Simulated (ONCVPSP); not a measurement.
berkelium: excitation energies, all-electron against ONCV

berkelium (Bk), optimised norm-conserving Vanderbilt (ONCV), made with ONCVPSP 4.0.1 (PBE, fully relativistic). Core [Xe] 4f14 5d10, reference 5f9 6s2 6p6 7s2. Waves: 6s+7s: rc 2.05 bohr, ncon 4, nbas 7, qcut 6.8 1/bohr, 3 projectors, debl 2.4 Ha; 6p: rc 2.60 bohr, ncon 4, nbas 9, qcut 5.2 1/bohr, 3 projectors, debl 3.2 Ha; d scattering state at 0.1 Ha: rc 2.10 bohr, ncon 4, nbas 7, qcut 5 1/bohr, 2 projectors, debl 2.9 Ha; 5f: rc 1.55 bohr, ncon 4, nbas 9, qcut 12.5 1/bohr, 2 projectors, debl 3.2 Ha. Local part: polynomial inside 1.10 bohr (lpopt 5, dvloc0 3 Ha). Core correction: Teter function, fcfact 2.75, rcfact 1.55.

Open shells are filled in proportion to 2j + 1.

In the d channel the program set the typed energies aside and used 0.050, 2.950 Ha (j = l + 1/2; the other j can differ).

Energies are relative to the spin-unpolarised reference configuration 5f9 6s2 6p6 7s2; without spin polarisation the order of configurations can differ from experiment. Not all tests gave a result: 1 of 4 tests not solved or not reliable.

| valence configuration | charge | ΔE all-electron (eV) | error AE − PS (meV) |
| --- | --- | --- | --- |
| 5f9 6s2 6p6 7s1 | +1 | 6.548 | +0.9 |
| 5f9 6s2 6p6 7s0 | +2 | 18.739 | +0.6 |
| 5f8 6s2 6p6 7s2 | +1 | 9.102 | +20 |

Levels in the configuration 5f9 6s2 6p6 7s1:

```tsv
level	all-electron (eV)	pseudo (eV)
5f j=7/2	-9.316	-9.317
5f j=5/2	-10.775	-10.776
6s j=1/2	-60.700	-60.696
6p j=3/2	-27.496	-27.490
6p j=1/2	-39.623	-39.615
7s j=1/2	-9.259	-9.259
```

Note: ghosts flagged at negative energy: s at -214.5 eV; GHOST(+) flagged for p3/2 at 102.7 eV, d5/2 at 127.5 eV, d3/2 at 138.4 eV, p1/2 at 151.8 eV. A true bound ghost makes a file unfit for plane-wave use.

Cost: the ONCVPSP run behind this needed 12 s of wall time on one thread (processor not recorded).
